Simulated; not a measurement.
A set of 12 reactions (ligand exchange), with CCSD(T)/CBS values in kJ/mol:

```
                                                                                 reaction      ΔE
                                   `N[Si@H]1O[C@H]1Cl` + H₂S → `S[Si@H]1O[C@@H]1Cl` + NH₃    11.6
                                      `CC#[C][Zn][Cl]` + `CCO` → `CC[O][Zn][Cl]` + `C#CC`    18.7
                                `OC(O)=[N][ZnH]` + `OC(F)F` → `FC(F)[O][ZnH]` + `N=C(O)O`   -39.3
`B[O][SnH2][BH]O` + `[CH3][Al]([CH3])[NH2]` → `B[NH][Al]([CH3])[CH3]` + `O[BH][SnH2][OH]`    30.0
                               `O=C[SiH2][SnH2][OH]` + HCl → `[OH][SnH2][SiH2]Cl` + `C=O`   -96.7
                                                `O[SiH](S)CF` + NH₃ → `N[SiH](O)S` + `CF`   -79.8
                                                `CO[SiH2]CCl` + H₂S → `CO[SiH2]S` + `CCl`   -64.8
                            `[SiH3]C[CH2][InH2]` + `N=C=O` → `O=C=[N][InH2]` + `CC[SiH3]`  -102.4
                                   `CC(C)B(O)O` + `[OH][InH2]` → `OB(O)[O][InH2]` + `CCC`  -156.8
                          `FC[CH2][ZnH]` + `S[SiH2][TeH]` → `[ZnH][S][SiH2][TeH]` + `CCF`  -153.2
                                    `CBC(N)[SiH3]` + `COB(N)O` → `COB(N)O[SiH3]` + `CBCN`   -80.5
            `[CH3][AlH][Zn][CH3]` + `[NH2][AlH2]` → `[CH3][Zn][NH][AlH2]` + `[CH3][AlH2]`   -14.2
```

Calculated with an electronic-structure code (gas phase, PBE0-D4/def2-TZVP geometries, no zero-point term in ΔE). CCSD(T)/CBS adds triple-zeta CCSD(T) − MP2 to the extrapolated MP2 energy (def2 sets, frozen cores). This one scheme is used for every species. DFT in def2-TZVPP. B3LYP here is the variant with VWN-RPA as its local correlation; programs differ in this. def2 core potentials past Kr. For In, Sn, Te outer-core shells are correlated without core-valence functions, which leaves a few kJ/mol of doubt a bond. Scalar relativity is left out up to krypton. Each species was taken in one conformer, which may not be the lowest. Close contacts that the SMILES don't draw, and that count in the energies: In···O 2.43 Å in `OB(O)[O][InH2]`; Te···Zn 3.02 Å in `[ZnH][S][SiH2][TeH]`.

Problem. Give the mean, mean absolute and largest difference (level minus CCSD(T)/CBS, kJ/mol) for: PBE-D4, r2SCAN-D4, PBE0-D4, B3LYP-D4, ωB97M-V, PBE, r2SCAN, PBE0, B3LYP, CCSD(T)/def2-TZVPP, MP2/def2-QZVPP, HF/CBS(def2), MP2/CBS(def2), CCSD/CBS(def2). (An estimate is asked.)

Solution. Computed: 
| level | mean | mean absolute | largest |
| --- | --- | --- | --- |
| PBE-D4 | 7.7 | 9.8 | 18.8 |
| r2SCAN-D4 | 1.6 | 3.0 | 7.8 |
| PBE0-D4 | 4.0 | 5.5 | 13.5 |
| B3LYP-D4 | 2.3 | 3.7 | 11.0 |
| ωB97M-V | 3.0 | 3.1 | 10.2 |
| PBE | 6.6 | 9.2 | 15.7 |
| r2SCAN | 1.3 | 3.2 | 8.1 |
| PBE0 | 3.0 | 5.7 | 15.2 |
| B3LYP | 0.7 | 5.9 | 17.9 |
| CCSD(T)/def2-TZVPP | 2.0 | 3.0 | 10.6 |
| MP2/def2-QZVPP | -1.5 | 3.3 | -13.1 |
| HF/CBS(def2) | -12.2 | 15.8 | -43.9 |
| MP2/CBS(def2) | -1.9 | 3.6 | -11.5 |
| CCSD/CBS(def2) | -1.6 | 2.6 | -5.6 |

The largest T1 diagnostic in the set is 0.018, for `N=C=O` (customary mark 0.02).

CCSD(T)/CBS is a level of theory with its own doubt, and the functionals carry their triple-zeta basis error, so these figures describe this set and don't rank the functionals.

Wall times of runs on species here (2 to 15 atoms): PBE-D4/def2-TZVPP single point (46 runs), 0.2 to 5.5 s each on 2 to 4 threads, plus one NVIDIA H100 GPU for 2 of the runs; B3LYP-D4/def2-TZVPP single point (46 runs), 0.25 to 11 s each on 2 to 4 threads, plus one NVIDIA H100 GPU for 2 of the runs; B97M-V/def2-TZVPP single point (42 runs), 0.55 to 14 s each on 2 to 4 threads; CCSD(T)/def2-QZVPP single point (11 runs), 0.95 s to 6.2 min each on 2 threads, plus one NVIDIA H100 GPU for 2 of the runs; PBE0-D4/def2-TZVP relaxation (46 runs), 0.6 to 94 s each on 2 to 4 threads, plus one NVIDIA H100 GPU for 3 of the runs; PBE0-D4/def2-TZVP vibrational analysis (42 runs), 1.5 s to 4.1 min each on 2 to 4 threads, plus one NVIDIA H100 GPU for one of the runs. They ran on various AMD EPYC, Arm Neoverse and Intel Xeon processors (where recorded). Some hosts and some GPUs were shared, so the times are rough. The program was a development build.
